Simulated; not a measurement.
A set of 12 reactions (ligand exchange), with CCSD(T)/CBS values in kJ/mol:

```tsv
reaction	ΔE
`N[SiH2][AlH][S][SiH3]` + `O=CO` → `N[SiH2]OC=O` + `[AlH2][S][SiH3]`	-103.0
`BC(=C)SC` + `N=C=O` → `BN=C=O` + `C=CSC`	-84.3
`[BH2][GeH2][O]C` + `[SiH3]S` → `BS[SiH3]` + `C[O][GeH3]`	-102.2
`N[SiH2][AlH][S][SiH3]` + `C[SiH2]O` → `C[SiH2]O[SiH2]N` + `[AlH2][S][SiH3]`	-132.1
`O=CB(F)[SiH3]` + `[OH][Sc]([Cl])[Cl]` → `[SiH3][O][Sc]([Cl])[Cl]` + `O=CBF`	-131.6
`Cl[SiH](Cl)[GeH3]` + `N[SiH](F)F` → `F[SiH](F)[NH][GeH3]` + `Cl[SiH2]Cl`	5.1
`O[SiH2][SiH2][SnH3]` + CH₃NH₂ → `CN[SiH2]O` + `[SiH3][SnH3]`	-65.3
`C[SiH2]C#N` + `OC(F)(F)F` → `C[SiH2]OC(F)(F)F` + `C#N`	-49.8
`[CH3][Sn]([SH])([Cl])[Cl]` + HCl → `[CH3][Sn]([Cl])([Cl])[Cl]` + H₂S	-24.5
`FC[SiH2][ZnH]` + `BNC` → `B[N](C)[ZnH]` + `FC[SiH3]`	0.6
`B/C=C(\F)Cl` + `FC([SiH3])S` → `BSC(F)[SiH3]` + `C=C(F)Cl`	-58.3
`C[SiH2]S[SiH2][GaH2]` + `[OH][AlH2]` → `[AlH2][O][GaH2]` + `C[SiH2]S[SiH3]`	-60.2
```

Computed with an electronic-structure code on PBE0-D4/def2-TZVP structures; ΔE is electronic, products minus reactants. CCSD(T)/CBS adds triple-zeta CCSD(T) − MP2 to the extrapolated MP2 energy (def2 sets, frozen cores). This one scheme is used for every species. Functionals use def2-TZVPP. def2 core potentials past Kr. For Ga, Ge, Sc, Sn outer-core shells are correlated without core-valence functions, which leaves a few kJ/mol of doubt a bond. Scalar relativity is left out up to krypton. Each species was taken in one conformer, which may not be the lowest. Close contacts that the SMILES don't draw, and that count in the energies: H···Al 2.00 Å in `N[SiH2][AlH][S][SiH3]`.

Q: Give the mean, mean absolute and largest difference (level minus CCSD(T)/CBS, kJ/mol) for: PBE-D4, r2SCAN-D4, PBE0-D4, ωB97X-V, ωB97M-V, PBE, PBE0, HF/def2-TZVPP, CCSD(T)/def2-TZVPP, HF/def2-QZVPP, MP2/def2-QZVPP, SCS-MP2/def2-QZVPP, HF/CBS(def2), CCSD/CBS(def2). (Best estimate.)

A: the program gave:
| level | mean | mean absolute | largest |
| --- | --- | --- | --- |
| PBE-D4 | 14.4 | 15.5 | 35.2 |
| r2SCAN-D4 | 3.5 | 5.5 | 11.8 |
| PBE0-D4 | 10.5 | 11.7 | 26.6 |
| ωB97X-V | 0.2 | 3.1 | 8.2 |
| ωB97M-V | -0.5 | 3.3 | 7.0 |
| PBE | 12.5 | 14.1 | 29.9 |
| PBE0 | 8.7 | 10.4 | 20.8 |
| HF/def2-TZVPP | -17.8 | 21.0 | -49.2 |
| CCSD(T)/def2-TZVPP | -1.4 | 2.3 | -6.6 |
| HF/def2-QZVPP | -19.2 | 22.0 | -52.2 |
| MP2/def2-QZVPP | -4.7 | 5.5 | -10.4 |
| SCS-MP2/def2-QZVPP | -7.9 | 8.4 | -17.2 |
| HF/CBS(def2) | -19.4 | 22.1 | -52.6 |
| CCSD/CBS(def2) | -2.0 | 3.2 | -7.0 |

The largest T1 diagnostic in the set is 0.018, for `N=C=O` (customary mark 0.02).

CCSD(T)/CBS is a level of theory with its own doubt, and the functionals carry their triple-zeta basis error, so these figures describe this set and don't rank the functionals.

Wall times of runs on species here (2 to 14 atoms): PBE-D4/def2-TZVPP single point (46 runs), 0.2 to 7.5 s each on 2 to 4 threads, plus one NVIDIA H100 GPU for 2 of the runs; wB97X-V/def2-TZVPP single point (46 runs), 0.45 to 15 s each on 2 to 4 threads, plus one NVIDIA H100 GPU for 2 of the runs; MP2/def2-QZVPP single point (36 runs), 3.2 to 46 s each on 2 to 4 threads, plus one NVIDIA H100 GPU for 2 of the runs; PBE0-D4/def2-TZVP vibrational analysis (38 runs), 1.5 s to 3.7 min each on 2 to 4 threads, plus one NVIDIA H100 GPU for one of the runs. They ran on various AMD EPYC, Arm Neoverse and Intel Xeon processors (where recorded). Some hosts and some GPUs were shared, so the times are rough. The program was a development build.
